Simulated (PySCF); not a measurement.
The PySCF input:
```python
from pyscf import gto, scf, cc

mol = gto.M(
    atom='''
Si    1.149020   -0.095356   -0.121109
F     0.851711    0.653034   -1.515178
S    -0.610440    0.042177    1.078717
C    -1.869871   -0.457805   -0.143819
H     1.410031   -1.463773   -0.524560
H     2.184104    0.642519    0.558963
H    -2.834525   -0.332994    0.335869
H    -1.802274    0.181822   -1.017699
H    -1.722744   -1.497905   -0.417009
''',
    basis='def2-svp',
    charge=0,
    spin=0,
    verbose=4,
    max_memory=1800,
)

mf = scf.RHF(mol)
mf.kernel()

mycc = cc.CCSD(mf, frozen=12)
mycc.kernel()
et = mycc.ccsd_t()
print('E(CCSD(T)) = %.10f' % (mycc.e_tot + et))
```

What does this run give for the coupled-cluster correlation energy (without the perturbative part), SCF-reference dipole moment, SCF-reference Mulliken (on the basis functions themselves) charges in atom order, SCF-reference HOMO-LUMO gap, nuclear repulsion energy, T1 diagnostic?


```yaml
coupled-cluster correlation energy (without the perturbative part): -0.6036 Eh
SCF-reference dipole moment: 1.28 D
SCF-reference Mulliken (on the basis functions themselves) charges in atom order: Si1 1.03, F2 -0.48, S3 -0.38, C4 -0.12, H5 -0.16, H6 -0.14, H7 0.09, H8 0.09, H9 0.08
SCF-reference HOMO-LUMO gap: 13.64 eV
nuclear_repulsion_energy: 226.8533 Eh
T1 diagnostic: 0.011
```
